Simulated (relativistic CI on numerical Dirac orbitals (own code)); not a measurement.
# One change at a time: Og⁶⁺

Base calculation: Dirac-Coulomb-Breit CI, orbitals from a KLI potential per configuration, QED by a radiative potential, unscaled Slater integrals.

CI space (outside the closed core [Rn] 5f14): 6d10 7s2, 6d10 7s 7p, 6d10 7s 7d, 6d9 7s2 6f, 6d9 7s2 7p, 6d10 7s 7f, 6d10 7s 6f, 6d10 7s 8s, 6d9 7s2 6g, 6d10 7s 8p, 6d10 7p 7d, 6d9 7s2 8s, 6d9 7s2 7d, 6d10 7s 9s, 6d10 7s 8d, 6d10 7s 5g, 6d9 7s2 8p, 6d10 6f 8s, 6d10 6f 7d, 6d10 7s 9p, 6d10 7p2, 6d9 6f 7p2, 6d9 7p3, 6d10 6f2, 6d9 6f3, 6d9 6f2 7p, 6d10 7d2, 6d9 6f 7d2, 6d9 7p 7d2, 6d10 6f 7p, 6d10 5g2, 6d9 5g2 6f, 6d9 5g2 7p. Double excitations out of closed p, d and f shells are left out; levels of such configurations are missing from the list, as are those of other unlisted configurations, and high levels can miss mixing partners. These lack a partner that the ground configuration has and come out too high: 6d9 7s2 6g, 6d9 7s2 8s, 6d9 7s2 7d, 6d9 7s2 8p.

The lowest level and the first level of each name with at least 55 % of one term (blank where a level has no safe partner in the second run):

```tsv
Level	Base (cm⁻¹)	Shift (cm⁻¹)
6d10 7s2 1S_0	0	0
6d10 7s 7p 3P°_0	95438	+807
6d10 7s 7p 3P°_1	105561	+801
6d10 7s 7p 3P°_2	225478	+808
6d10 7s 7p 1P°_1	236166	+682
6d9 7s2 7p 3F°_2	236895	-498
6d10 7p2 3P_0	251382	+1651
6d9 7s2 7p 3F°_4	310563	-265
6d9 7s2 7p 1P°_1	319001	-345
6d9 7s2 7p 3D°_3	321744	-353
6d10 7s 6f 3F°_3	338812	+1075
6d10 7s 6f 3F°_2	339128	+1111
6d10 7s 6f 3F°_4	342850	+1020
6d10 7s 6f 1F°_3	352023	+1137
6d10 7p2 3P_1	359589	+1568
6d9 7s2 7p 3P°_0	362484	-445
6d10 7s 7d 3D_1	371058	+1025
6d10 7s 7d 3D_2	372158	+1091
6d10 7s 8s 3S_1	374327	+918
6d10 7s 8s 1S_0	378958	+691
6d10 7s 7d 3D_3	382006	+1046
6d10 7s 7d 1D_2	391946	+1242
```

At this charge configurations can still be misplaced by up to about 7 % of their energy. Levels and lines within the n = 5 or 6 shells can be off by up to 10 % or somewhat more, and those that change n by about 2 %, since core polarisation is missing.

One thing was changed in a second run, which moved the levels as shown. Which?
A. QED terms removed
B. Breit term removed
C. configuration mixing switched off
D. non-relativistic limit

A. QED terms removed. QED shifts follow the density of s (and p1/2) electrons at the nucleus, so configurations move by their count of such electrons; where none moves, the smaller shifts of p3/2 electrons and of j = l + 1/2 against j = l − 1/2 set the pattern.

LS names give the leading component of a level, which can be under half, so a name can repeat, a term be missing and a line seem to break the LS rules.

Of two timed runs behind this, the shorter took 9.5 s of wall time and the longer 11 s, on one thread of Intel Xeon 6975P-C (Granite Rapids). The hosts were shared with other jobs.
